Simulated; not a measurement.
A set of 12 reactions (substitution), with CCSD(T)/CBS values in kJ/mol:

```tsv
reaction	ΔE
`C=C([SiH3])[SiH3]` + `BO` → `BOC(=C)[SiH3]` + SiH₄	75.3
`FC/C=C/[SiH3]` + H–F → `F/C=C/[SiH3]` + `CF`	49.5
`N#C[Si](F)(F)C#N` + `[OH][GaH2]` → `N#C[O][GaH2]` + `N#C[SiH](F)F`	76.8
`CBCO` + `C[SiH2]O` → `C[SiH2]OCO` + `BC`	50.1
`F/C=C\C=C/F` + HBr → `F/C=C/Br` + `C=CF`	56.9
`CO[Si](C)(N)Cl` + `OCBF` → `COCBF` + `C[Si](N)(O)Cl`	-7.1
`CCCCc1ccccc1` + `S=CS` → `CCSC=S` + `CCc1ccccc1`	-2.4
`C[SiH](C)[NH][AlH2]` + `CO[SiH](F)S` → `CO[SiH](F)SC` + `C[SiH2][NH][AlH2]`	54.8
`C[SiH2]C[AsH2]` + CH₃NH₂ → `CNC[AsH2]` + `C[SiH3]`	69.7
`OC(F)B([SiH3])Cl` + HCl → `OC(F)Cl` + `[SiH3]BCl`	36.9
`CCC[TeH]` + HI → `[TeH]CI` + `CC`	9.7
`CNC(N)O` + H–F → `CNC(O)F` + NH₃	-1.0
```

Gas-phase electronic energies from the program, PBE0-D4/def2-TZVP geometries. CBS: MP2 limit from def2 TZ/QZ plus the TZ coupled-cluster correction, frozen cores. This one scheme is used for every species. Double bonds are as drawn, so ΔE can hold a change between cis and trans. Functionals use def2-TZVPP. B3LYP here is the variant with VWN-RPA as its local correlation; programs differ in this. Elements past krypton have def2 core potentials. For As, Br, Ga, I, Te outer-core shells are correlated without core-valence functions, which leaves a few kJ/mol of doubt a bond. Scalar relativity is left out up to krypton. One conformer a species, not always the lowest.

(1) Give the mean, mean absolute and largest difference (level minus CCSD(T)/CBS, kJ/mol) for: PBE-D4, PBE0-D4, ωB97M-V, PBE, r2SCAN, PBE0, B3LYP, HF/def2-TZVPP, MP2/def2-TZVPP, SCS-MP2/def2-TZVPP, CCSD/def2-TZVPP, HF/def2-QZVPP, SCS-MP2/def2-QZVPP, HF/CBS(def2). (Estimate.)

The largest T1 diagnostic in the set is 0.018, for `S=CS` (customary mark 0.02).

CCSD(T)/CBS is a level of theory with its own doubt, and the functionals carry their triple-zeta basis error, so these figures describe this set and don't rank the functionals.

## Answers

(1) The calculation gave: 
```
             level  mean  mean absolute  largest
            PBE-D4  -6.1            7.2    -22.4
           PBE0-D4  -3.9            5.6    -22.9
           ωB97M-V  -3.3            4.6    -11.7
               PBE  -7.8            8.9    -23.9
            r2SCAN  -5.9            7.5    -18.4
              PBE0  -5.5            7.0    -24.2
             B3LYP  -8.5            8.6    -22.0
     HF/def2-TZVPP  -8.9           10.6    -27.8
    MP2/def2-TZVPP   0.8            1.8      4.6
SCS-MP2/def2-TZVPP  -2.2            2.5     -7.5
   CCSD/def2-TZVPP  -1.0            3.8      8.5
     HF/def2-QZVPP  -8.9           10.4    -27.6
SCS-MP2/def2-QZVPP  -1.5            2.0     -3.9
      HF/CBS(def2)  -8.9           10.4    -27.5
```

Wall times of runs on species here (2 to 24 atoms): PBE-D4/def2-TZVPP single point (47 runs), 0.2 to 8.1 s each on 2 to 6 threads, plus one NVIDIA H100 GPU for 4 of the runs; CCSD(T)/def2-QZVPP single point (15 runs), 0.75 s to 4.8 min each on 2 threads, plus one NVIDIA H100 GPU for 6 of the runs; PBE0-D4/def2-TZVP relaxation (47 runs), 0.65 s to 2.3 min each on 2 to 6 threads, plus one NVIDIA H100 GPU for 4 of the runs; CCSD(T)/def2-TZVPP single point (47 runs), 0.25 s to 10 min each on 2 to 6 threads, plus one NVIDIA H100 GPU for 7 of the runs. They ran on various AMD EPYC, Arm Neoverse and Intel Xeon processors (where recorded). Some hosts and some GPUs were shared with other jobs. The program was a development build.
